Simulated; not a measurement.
Ca2+, configuration [Ne] 3s2 3p5.5 4p0.5 (fractional occupations, a model configuration).

All-electron calculation, non-relativistic Kohn-Sham, MS2 meta-GGA, spin-polarised, spherical densities, point nucleus; open shells are filled with parallel spins first; meta-GGA in the generalised Kohn-Sham scheme. Program: a radial shooting solver on a logarithmic mesh with Libxc functionals.

Energy parts (Ry):
part                       energy
total                 -1352.54398
kinetic                1351.23624
electron-nucleus      -3175.46250
Hartree                 542.60528
exchange-correlation    -70.92299

Orbitals (lengths in bohr, moments of r in powers of bohr; r(max) is where P^2 peaks):
| orbital | occ. | eigenvalue (Ry) | <r^4> | r(max) | <r^2> |
|---|---|---|---|---|---|
| 1s up | 1 | -291.1282 | 0.0001654 | 0.05081 | 0.008021 |
| 1s down | 1 | -291.1155 | 0.0001653 | 0.05081 | 0.008021 |
| 2s up | 1 | -32.15124 | 0.04391 | 0.3010 | 0.1574 |
| 2s down | 1 | -32.14629 | 0.04384 | 0.3011 | 0.1573 |
| 2p up | 3 | -26.29395 | 0.03688 | 0.2481 | 0.1331 |
| 2p down | 3 | -26.27917 | 0.03682 | 0.2482 | 0.1331 |
| 3s up | 1 | -5.02776 | 3.559 | 0.9948 | 1.498 |
| 3s down | 1 | -4.96019 | 3.602 | 0.9961 | 1.507 |
| 3p up | 3 | -3.54119 | 5.372 | 1.041 | 1.778 |
| 3p down | 2.5 | -3.47669 | 5.423 | 1.042 | 1.787 |
| 4p up | 0.5 | -0.91559 | 373.5 | 3.403 | 15.95 |

The highest occupied level is 4p up at -12.457 eV. Summed over all electrons, <r^2> = 21.91 bohr^2, which gives a Langevin (diamagnetic) susceptibility term of -17.4 x 10^-6 cm^3/mol. Virial ratio -V/T = 2.00097. The density falls to 0.001 e/bohr^3 at r = 3.74 bohr.

The calculation behind this needed 0.08 s (wall time) on one thread (processor not recorded).
